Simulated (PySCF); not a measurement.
H$_{2}$P, charge -1, singlet, geometry from GFN2-xTB; HF/def2-SVPD, IEF-PCM(water) (PySCF).

This input is right and runs as meant.

PySCF was given this input:
```python
from pyscf import gto, scf, solvent

mol = gto.Mole()
mol.atom = '''
    P    -0.00149906    0.07431072    0.08210974
    H     0.97078349   -0.55479397   -0.60060040
    H    -0.94829753   -0.55986685   -0.63104570
'''
mol.basis = 'def2-svpd'
mol.charge = -1
mol.verbose = 4
mol.build()

mf = scf.RHF(mol)
mf = mf.PCM()
mf.with_solvent.method = 'IEF-PCM'
mf.with_solvent.eps = 78.3553
mf.kernel()
```

It converges to -341.85657 Eh.

Edit:
```diff
 mf = scf.RHF(mol)
-mf = mf.PCM()
-mf.with_solvent.method = 'IEF-PCM'
-mf.with_solvent.eps = 78.3553
+mf.PCM()
 mf.kernel()
```

Question: What does the program do after this edit?

Answer: mf.PCM() returns a new object, which wasn't kept. The run ends without an error, but with the wrong result: -341.74612 Eh against -341.85657 Eh for the correct input (69.3 kcal/mol).

Edit:
```diff
 mf.with_solvent.method = 'IEF-PCM'
-mf.with_solvent.eps = 78.3553
+mf.with_solvent.eps = 'water'
 mf.kernel()
```

Question: What does the program do after this edit?

Answer: Eps was given the solvent's name. The program stops before any SCF cycle: `TypeError: unsupported operand type(s) for -: 'str' and 'float'`.
